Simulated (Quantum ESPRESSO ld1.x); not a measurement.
Md II, configuration [Rn] 5f13 7f1 (not the ground configuration). Calculated with ld1.x of Quantum ESPRESSO 7.5: scalar-relativistic Kohn-Sham, PBE, spin-unpolarised, spherical densities, point nucleus.

Radial electron density D(r) = 4 pi r^2 rho(r):

| r (bohr) | D(r) (e/bohr) |
|---|---|
| 0.001237 | 47.60 |
| 0.001481 | 57.66 |
| 0.001773 | 69.13 |
| 0.002123 | 81.90 |
| 0.002541 | 95.64 |
| 0.003073 | 110.6 |
| 0.003679 | 124.3 |
| 0.004405 | 136.3 |
| 0.005273 | 145.5 |
| 0.006313 | 150.5 |
| 0.007558 | 150.7 |
| 0.00914 | 145.9 |
| 0.01094 | 138.5 |
| 0.0131 | 131.9 |
| 0.01568 | 130.7 |
| 0.01878 | 138.9 |
| 0.02248 | 157.0 |
| 0.02691 | 180.6 |
| 0.03255 | 200.3 |
| 0.03896 | 203.5 |
| 0.04665 | 189.5 |
| 0.05585 | 169.5 |
| 0.06686 | 162.0 |
| 0.08005 | 176.2 |
| 0.0968 | 197.5 |
| 0.1159 | 194.8 |
| 0.1387 | 163.6 |
| 0.1661 | 133.5 |
| 0.1989 | 133.3 |
| 0.2381 | 148.9 |
| 0.2879 | 139.7 |
| 0.3447 | 100.7 |
| 0.4127 | 65.22 |
| 0.494 | 53.84 |
| 0.5915 | 53.68 |
| 0.7081 | 47.68 |
| 0.8563 | 35.38 |
| 1.025 | 25.20 |
| 1.227 | 18.03 |
| 1.469 | 12.24 |
| 1.759 | 7.252 |
| 2.106 | 3.559 |
| 2.522 | 1.409 |
| 3.049 | 0.4213 |
| 3.651 | 0.1222 |
| 4.371 | 0.05544 |
| 5.232 | 0.05034 |
| 6.264 | 0.04527 |
| 7.5 | 0.02416 |
| 9.069 | 0.001817 |
| 10.86 | 0.009440 |
| 13 | 0.05790 |
| 15.56 | 0.09956 |
| 18.63 | 0.07742 |
| 22.31 | 0.02480 |
| 26.97 | 0.003284 |
| 32.29 | 0.0002030 |

D(r) has 7 maxima, at r = 0.00698, 0.0367, 0.105, 0.250, 0.563, 5.39, 16.2 bohr, and minima at 0.0148, 0.0649, 0.182, 0.514, 4.93 bohr, inside which lie 1.81, 10.67, 30.32, 63.58, 99.06 electrons.

Time and hardware: the calculation behind this took 0.73 s of wall time on one thread (processor not recorded).
